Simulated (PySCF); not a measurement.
C₂H₅BBrP.
Geometry (PBE0-D3(BJ)/def2-SVP, Å), atoms numbered from 1 in this order:
```xyz
10
C2H5BBrP angstrom
C     -1.554    0.397    0.311
C     -0.255    0.140    0.086
B      0.900    0.630    0.991
P      2.712    0.261    0.560
Br     0.552    1.805    2.478
H     -2.347    0.011   -0.339
H     -1.869    1.006    1.165
H     -0.002   -0.480   -0.784
H      3.263    0.069    1.854
H      2.588   -1.107    0.185
```

The calculation used PySCF 2.14.0, PBE0-D3(BJ)/def2-SVP geometry optimisation, gas phase.

Masses are those of the commonest isotopes; rigid-rotor values at the optimised geometry. The values belong to one conformer with, in the numbering `[CH2:1]=[CH:2][B:3]([PH2:4])[Br:5]`, C1–C2–B3–P4 -178°, C2–B3–P4–H -144° and -44°.

(1) Give the principal moments of inertia and the rotational constants in GHz.

(2) Classify the top.

(3) What does the inertial defect say?

(4) List the rotational levels J(Ka,Kc) to J = 4 (cm⁻¹).

(5) Which types of transition are allowed, and where do some lines up to J = 4 fall?

## Answers

(1) Ia = 202.38, Ib = 271.60, Ic = 470.98 u·Å²; 505379 MHz·u·Å²/I gives 2497, 1861 and 1073 MHz, that is A = 2.4972, B = 1.8608, C = 1.0730 GHz.

(2) An asymmetric top; Ray's κ = 0.106.

(3) Not planar: Δ = Ic − Ia − Ib = -3.00 u·Å². For a rigid frame Δ = −2 Σ m c², so Σ m c² = 1.50 u·Å² lies off the ab plane: 1.37 from hydrogen and 0.13 from heavier atoms. The atom farthest from that plane is 0.83 Å away.

(4) Above 0(0,0):
J = 1: 1(0,1) 0.0979, 1(1,1) 0.1191, 1(1,0) 0.1454
J = 2: 2(0,2) 0.2799, 2(1,2) 0.2885, 2(1,1) 0.3674, 2(2,1) 0.4311, 2(2,0) 0.4448
J = 3: 3(0,3) 0.5331, 3(1,3) 0.5355, 3(1,2) 0.6879, 3(2,2) 0.7246, 3(2,1) 0.7787, 3(3,1) 0.9036, 3(3,0) 0.9089
J = 4: 4(0,4) 0.8558, 4(1,4) 0.8564, 4(1,3) 1.0895, 4(2,3) 1.1047, 4(2,2) 1.2258, 4(3,2) 1.3131, 4(3,1) 1.3427, 4(4,1) 1.5399, 4(4,0) 1.5415
The levels of one J sum to (2J + 1)J(J + 1)(A + B + C)/3.

(5) The dipole components are |μa| = 0.41 D, |μb| = 1.48 D, |μc| = 0.78 D. The squared components, which scale the intensities, stand as 0.08 : 1.00 : 0.28 (a : b : c). Some lines, for components of 0.1 D or more:

| type | branch | J(Ka,Kc) | MHz | lower level (cm⁻¹) |
| --- | --- | --- | --- | --- |
| c | Q | 3(2,2) ← 3(1,2) | 1100 | 0.688 |
| b | Q | 1(1,0) ← 1(0,1) | 1424 | 0.098 |
| a | Q | 3(2,1) ← 3(2,2) | 1621 | 0.725 |
| b | Q | 4(2,2) ← 4(1,3) | 4085 | 1.090 |
| b | Q | 2(2,1) ← 2(1,2) | 4272 | 0.289 |
| a | R | 2(1,2) ← 1(1,1) | 5080 | 0.119 |
| b | Q | 3(2,2) ← 3(1,3) | 5669 | 0.536 |
| b | Q | 4(3,2) ← 4(2,3) | 6249 | 1.105 |
| b | Q | 4(4,1) ← 4(3,2) | 6798 | 1.313 |
| b | Q | 4(2,3) ← 4(1,4) | 7443 | 0.856 |
| c | R | 2(1,1) ← 1(0,1) | 8080 | 0.098 |
| a | R | 3(1,2) ← 2(1,1) | 9611 | 0.367 |
| a | R | 4(1,3) ← 3(1,2) | 12040 | 0.688 |
| c | R | 3(2,2) ← 2(1,2) | 13074 | 0.289 |
| b | R | 3(3,0) ← 2(2,1) | 14325 | 0.431 |

No frequency check. No vibrational averaging or centrifugal distortion is included, and the geometry carries the error of its method. Quadrupole hyperfine structure (11B, 79Br) is left out.

Timing: the PBE0-D3(BJ)/def2-SVP geometry optimisation behind this (10 atoms in its input) took 21 s of wall time on one thread of AMD EPYC 9R45, with a peak memory of 0.51 GiB. The host was shared with other jobs.
